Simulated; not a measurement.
A set of 12 reactions (group exchange), with CCSD(T)/CBS values in kJ/mol:

| reaction | ΔE |
| --- | --- |
| `CB(N)Cl` + `CCl` → `CB(N)CCl` + HCl | 89.9 |
| `CS[CH](O)[InH2]` + `O[SiH3]` → `[SiH3][InH2]` + `CSC(O)O` | 87.0 |
| `O[SiH](O)O[SiH](O)F` + `C=C(C)F` → `C=C(F)[SiH](O)O` + `CO[SiH](O)F` | 222.5 |
| `O[SiH](O)N[SiH](Cl)Cl` + `CF` → `O[SiH](O)CF` + `N[SiH](Cl)Cl` | 99.5 |
| `[SeH][SeH]` + `CBC` → `CB(C)[SeH]` + H₂Se | -92.4 |
| `S[SiH](S)Cl` + `CCl` → `S[SiH](Cl)CCl` + H₂S | 59.5 |
| `NB(S)Br` + `CCC(=N)N` → `CCB(N)S` + `N=C(N)Br` | 110.3 |
| `FC[SiH2]S` + `BS` → `FC[SiH2]BS` + H₂S | 72.7 |
| `CBC(C)Cl` + `C[SiH](O)[SiH3]` → `CB[SiH](O)[SiH3]` + `CC(C)Cl` | 62.4 |
| `N[SiH2]P` + `CCl` → `N[SiH2]CCl` + PH₃ | 18.5 |
| `[BH2][AlH][CH3]` + `FC/C=C/Br` → `B/C=C/CF` + `[CH3][AlH][Br]` | -291.8 |
| `BO[Si](C)(O)O` + `N=CCl` → `C[SiH](O)O` + `BOC(=N)Cl` | 173.6 |

Calculated with an electronic-structure code (gas phase, PBE0-D4/def2-TZVP geometries, no zero-point term in ΔE). CBS: MP2 limit from def2 TZ/QZ plus the TZ coupled-cluster correction, frozen cores. This one scheme is used for every species. Double bonds are as drawn, so ΔE can hold a change between cis and trans. Functionals use def2-TZVPP. B3LYP here is the variant with VWN-RPA as its local correlation; programs differ in this. Elements past krypton have def2 core potentials. For Br, In, Se outer-core shells are correlated without core-valence functions, which leaves a few kJ/mol of doubt a bond. Scalar relativity is left out up to krypton. One conformer a species, not always the lowest. Close contacts that the SMILES don't draw, and that count in the energies: In···S 2.82 Å in `CS[CH](O)[InH2]`; Cl···B 2.30 Å in `CBC(C)Cl`.

(1) Give the mean, mean absolute and largest difference (level minus CCSD(T)/CBS, kJ/mol) for: PBE-D4, PBE0-D4, B2PLYP, PBE, r2SCAN, PBE0, B3LYP, HF/def2-TZVPP, MP2/def2-TZVPP, CCSD/def2-TZVPP, HF/def2-QZVPP, HF/CBS(def2), MP2/CBS(def2), CCSD/CBS(def2). (An estimate is asked.)

The largest T1 diagnostic in the set is 0.015, for `BS` (customary mark 0.02).

CCSD(T)/CBS is a level of theory with its own doubt, and the functionals carry their triple-zeta basis error, so these figures describe this set and don't rank the functionals.

Results:

(1) The program gave:
| level | mean | mean absolute | largest |
| --- | --- | --- | --- |
| PBE-D4 | -5.4 | 11.1 | -24.5 |
| PBE0-D4 | -3.4 | 7.2 | -26.2 |
| B2PLYP | -0.7 | 4.3 | -9.5 |
| PBE | -5.5 | 13.0 | -27.9 |
| r2SCAN | -1.9 | 5.5 | -14.8 |
| PBE0 | -3.5 | 8.9 | -29.2 |
| B3LYP | -2.1 | 7.9 | -19.2 |
| HF/def2-TZVPP | 1.8 | 11.0 | -26.3 |
| MP2/def2-TZVPP | 1.3 | 4.3 | -7.8 |
| CCSD/def2-TZVPP | -1.5 | 2.3 | -13.3 |
| HF/def2-QZVPP | 2.5 | 11.3 | -24.0 |
| HF/CBS(def2) | 2.6 | 11.3 | -23.7 |
| MP2/CBS(def2) | 3.1 | 5.7 | 15.0 |
| CCSD/CBS(def2) | 0.4 | 1.8 | -3.5 |

Wall times of runs on species here (2 to 14 atoms): PBE-D4/def2-TZVPP single point (45 runs), 0.2 to 9.5 s each on 2 to 4 threads, plus one NVIDIA H100 GPU for 4 of the runs; PBE0-D4/def2-TZVPP single point (45 runs), 0.2 to 14 s each on 2 to 4 threads, plus one NVIDIA H100 GPU for 4 of the runs; CCSD(T)/def2-QZVPP single point (10 runs), 0.95 to 28 s each on 2 threads, plus one NVIDIA H100 GPU for 3 of the runs; PBE0-D4/def2-TZVP relaxation (45 runs), 0.6 to 90 s each on 2 to 4 threads, plus one NVIDIA H100 GPU for 4 of the runs; CCSD(T)/def2-TZVPP single point (45 runs), 0.25 s to 13 min each on 2 to 4 threads, plus one NVIDIA H100 GPU for 8 of the runs; PBE0-D4/def2-TZVP vibrational analysis (32 runs), 1.5 s to 3.9 min each on 2 to 4 threads. They ran on various AMD EPYC, Arm Neoverse and Intel Xeon processors (where recorded). Some hosts and some GPUs were shared with other jobs. The program was a development build.
